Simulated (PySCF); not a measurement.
Compound: C₈H₇N.
Cartesian coordinates in Å at the PBE0-D3(BJ)/def2-SVP level; atoms count from 1:
```xyz
16
C8H7N angstrom
C      3.8336    0.4398    0.9413
C      2.6396   -0.0671    0.6946
C      1.4918   -0.5565    0.4583
C      0.3005   -1.0896    0.2198
N     -0.7968   -0.4081   -0.2865
C     -2.0290   -0.9857   -0.5220
C     -2.8667   -0.0194   -1.0153
C     -2.1173    1.1951   -1.0843
C     -0.8511    0.9248   -0.6306
H      4.6385   -0.1831    1.3431
H      4.0505    1.4952    0.7506
H      0.1105   -2.1490    0.4204
H     -2.1926   -2.0405   -0.3126
H     -3.9075   -0.1621   -1.2987
H     -2.4745    2.1628   -1.4312
H      0.0264    1.5563   -0.5169
```

Computed with PySCF at B3LYP/def2-SVPD, non-relativistic, on one gas-phase PBE0-D3(BJ)/def2-SVP geometry that isn't relaxed in the solvent. The solvent is an IEF-PCM continuum (cavity from Bondi-type radii × 1.2). The model holds no explicit solvent molecules, cavitation or dispersion.

Gas phase at B3LYP/def2-SVPD: HOMO -6.04 eV, LUMO -1.89 eV, dipole 0.56 D.

What does the continuum do to the energy, the frontier levels and the dipole at B3LYP/def2-SVPD in acetonitrile?

```tsv
solvent	ε	E(solvent) − E(gas) (kcal/mol)	polarisation term (kcal/mol)	distortion of the solute (kcal/mol)	HOMO (eV)	LUMO (eV)	dipole (D)
acetonitrile	35.69	-4.18	-4.81	0.63	-6.06	-1.88	0.87
```

The first energy column is the sum of the next two and covers electrostatics alone.

Give the dipole vector in the frame of the coordinates (D, pointing from negative to positive charge), gas and acetonitrile.

Gas (0.16, -0.51, 0.17), solvent (0.17, -0.82, 0.25). Its length changes by +56 % and its direction by 5°.

How does the static polarisability (B3LYP/def2-SVPD, frozen core, with the continuum's full static response) change?

```tsv
medium	isotropic (au)	principal values (au)	⟨r²⟩ of the electrons (bohr²)
gas	125.8	59.6, 94.8, 222.9	1540.9
acetonitrile	184.2	83.3, 133.7, 335.6	1539.4
```

The isotropic value in acetonitrile is 1.46 times the gas-phase one; no cavity-field correction is applied. ⟨r²⟩ is taken about the centre of nuclear charge.

Cost: of two timed runs behind this (TDDFT B3LYP/def2-SVPD; inputs of 16 atoms), the shorter took 57 s of wall time and the longer 68 s, on one thread (processor not recorded).
